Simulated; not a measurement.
The mercury ion Hg4+, configuration [Xe] 4f14 5d7 6d1 (not the ground configuration).

Method: scalar-relativistic Kohn-Sham, LDA (Slater exchange, Perdew-Wang correlation), spin-unpolarised, spherical densities, point nucleus; computed with a radial shooting solver on a logarithmic mesh with Libxc functionals.

Energy parts (eV):
total: -533514.83
kinetic: 598948.36
electron-nucleus: -1325060.90
Hartree: 202323.24
exchange-correlation: -9725.54

Orbitals (lengths in bohr, moments of r in powers of bohr):
[
 {"orbital": "1s", "occ.": "2", "eigenvalue (eV)": "-83182.39", "<r>": "0.01659", "<1/r>": "97.59", "<r^4>": "3.996e-07"},
 {"orbital": "2s", "occ.": "2", "eigenvalue (eV)": "-14793.64", "<r>": "0.06995", "<1/r>": "22.89", "<r^4>": "0.00005829"},
 {"orbital": "2p", "occ.": "6", "eigenvalue (eV)": "-12768.42", "<r>": "0.06330", "<1/r>": "20.28", "<r^4>": "0.00004764"},
 {"orbital": "3s", "occ.": "2", "eigenvalue (eV)": "-3556.116", "<r>": "0.1808", "<1/r>": "8.482", "<r^4>": "0.002104"},
 {"orbital": "3p", "occ.": "6", "eigenvalue (eV)": "-2971.168", "<r>": "0.1822", "<1/r>": "7.717", "<r^4>": "0.002323"},
 {"orbital": "3d", "occ.": "10", "eigenvalue (eV)": "-2355.260", "<r>": "0.1651", "<1/r>": "7.258", "<r^4>": "0.001783"},
 {"orbital": "4s", "occ.": "2", "eigenvalue (eV)": "-827.9899", "<r>": "0.3994", "<1/r>": "3.644", "<r^4>": "0.04677"},
 {"orbital": "4p", "occ.": "6", "eigenvalue (eV)": "-636.1629", "<r>": "0.4257", "<1/r>": "3.285", "<r^4>": "0.06268"},
 {"orbital": "4d", "occ.": "10", "eigenvalue (eV)": "-408.6759", "<r>": "0.4490", "<1/r>": "2.948", "<r^4>": "0.08576"},
 {"orbital": "5s", "occ.": "2", "eigenvalue (eV)": "-177.3402", "<r>": "0.8934", "<1/r>": "1.521", "<r^4>": "1.147"},
 {"orbital": "4f", "occ.": "14", "eigenvalue (eV)": "-156.2252", "<r>": "0.4815", "<1/r>": "2.538", "<r^4>": "0.1560"},
 {"orbital": "5p", "occ.": "6", "eigenvalue (eV)": "-124.6332", "<r>": "1.018", "<1/r>": "1.306", "<r^4>": "2.008"},
 {"orbital": "5d", "occ.": "7", "eigenvalue (eV)": "-64.3604", "<r>": "1.307", "<1/r>": "0.9940", "<r^4>": "6.058"},
 {"orbital": "6d", "occ.": "1", "eigenvalue (eV)": "-24.3249", "<r>": "3.289", "<1/r>": "0.3904", "<r^4>": "205.1"}
]

The highest occupied level is 6d at -24.325 eV. The density falls to 0.001 e/bohr^3 at r = 4.23 bohr. Summed over all electrons, <r^2> = 43.04 bohr^2, which gives a Langevin (diamagnetic) susceptibility term of -34.1 x 10^-6 cm^3/mol.

Cost: the calculation behind this took 0.16 s of wall time on one thread (processor not recorded).
